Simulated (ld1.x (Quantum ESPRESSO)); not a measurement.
**Th, TM: configuration errors across variants**

ld1.x (Quantum ESPRESSO) 7.5 input, shortened:

```
&input
   title='Th', zed=90., rel=2, dft='PBE', iswitch=3,
   config='[Rn] 5f0 6d2 7s1 7p1', rel_dist='average'
 /
 &inputp
   pseudotype=2, tm=.true., lloc=0,
   nlcc=.false.
 /
4
6P  2  1   6.00   0.00  2.65  2.65  0.0
6D  3  2   2.00   0.00  4.10  4.10  0.0
5F  4  3   0.00   0.00  1.95  1.95  0.0
7S  1  0   1.00   0.00  2.65  2.65  0.0
 &test
   configts(1)='5f0 6p6 6d2 7s1 7p1'
 /
```

Open shells are filled in proportion to 2j + 1 (rel_dist='average').

Occupied shells without a wave of their own: 7p. They enter only through the test configuration that unscreens the potential.

All-electron excitation energies from the reference (eV): (1) 5f0 6p6 6d2 7s2 7p0 -3.192; (2) 5f0 6p6 6d2 7s1 7p0 3.698; (3) 5f0 6p6 6d2 7s0 7p0 15.875; (4) 5f0 6p6 6d2 7s0 7p2 3.352; (5) 5f0 6p6 6d3 7s0 7p0 4.623; (6) 5f1 6p6 6d1 7s1 7p0 3.614; (7) 5f0 6p6 6d1 7s2 7p1 -1.007.

For the base: The 7p level has no wave, so the channel is fitted at the deeper level alone: the likely source of the large errors.

The file “base” misses its own reference levels by 0.4 eV. The file “wave 6p (bound): rc 2.65 bohr becomes 6p (bound): rc 1.64 bohr” misses its own reference levels by 0.4 eV. The file “wave 6p (bound): rc 2.65 bohr becomes 6p (bound): rc 2.30 bohr” misses its own reference levels by 0.4 eV. The file “wave 6p (bound): rc 2.65 bohr becomes 6p (bound): rc 2.54 bohr” misses its own reference levels by 0.4 eV. The file “wave 6p (bound): rc 2.65 bohr becomes 6p (bound): rc 2.84 bohr” misses its own reference levels by 0.4 eV. The file “wave 6p (bound): rc 2.65 bohr becomes 6p (bound): rc 3.18 bohr” misses its own reference levels by 0.4 eV. The file “wave 6p (bound): rc 2.65 bohr becomes 6p (bound): rc 3.44 bohr” misses its own reference levels by 0.4 eV. The file “wave 6p (bound): rc 2.65 bohr becomes 6p (bound): rc 3.72 bohr” misses its own reference levels by 0.4 eV. The file “wave 6p (bound): rc 2.65 bohr becomes 6p (bound): rc 3.92 bohr” misses its own reference levels by 0.4 eV.

Errors AE − PS in meV (a dash: test not solved or not reliable):

```tsv
change	(1)	(2)	(3)	(4)	(5)	(6)	(7)	bound ghosts
base	+205	+355	+540	-268	+297	+312	+23	not determined
wave 6p (bound): rc 2.65 bohr becomes 6p (bound): rc 1.64 bohr	+215	+367	+562	-274	+312	+393	+53	not determined
wave 6p (bound): rc 2.65 bohr becomes 6p (bound): rc 2.30 bohr	+212	+364	+555	-273	+306	+344	+42	not determined
wave 6p (bound): rc 2.65 bohr becomes 6p (bound): rc 2.54 bohr	+207	+358	+546	-270	+300	+319	+28	not determined
wave 6p (bound): rc 2.65 bohr becomes 6p (bound): rc 2.84 bohr	+201	+350	+531	-265	+292	+307	+17	none
wave 6p (bound): rc 2.65 bohr becomes 6p (bound): rc 3.18 bohr	+197	+342	+519	-259	+285	+302	+13	none
wave 6p (bound): rc 2.65 bohr becomes 6p (bound): rc 3.44 bohr	+194	+336	+511	-255	+281	+299	+12	none
wave 6p (bound): rc 2.65 bohr becomes 6p (bound): rc 3.72 bohr	+192	+334	+507	-253	+279	+298	+12	none
wave 6p (bound): rc 2.65 bohr becomes 6p (bound): rc 3.92 bohr	+194	+336	+510	-255	+281	+300	+12	none
```

Question: Give the same row for: wave 6p (bound): rc 2.65 bohr becomes 6p (bound): rc 1.96 bohr.

Answer: +216, +368, +561, -276, +310, +399, +57; bound ghosts: not determined.

Run times: 10 timed runs behind this needed 2.6 to 3.8 s of wall time each (median 2.7 s), on one thread (processor not recorded).
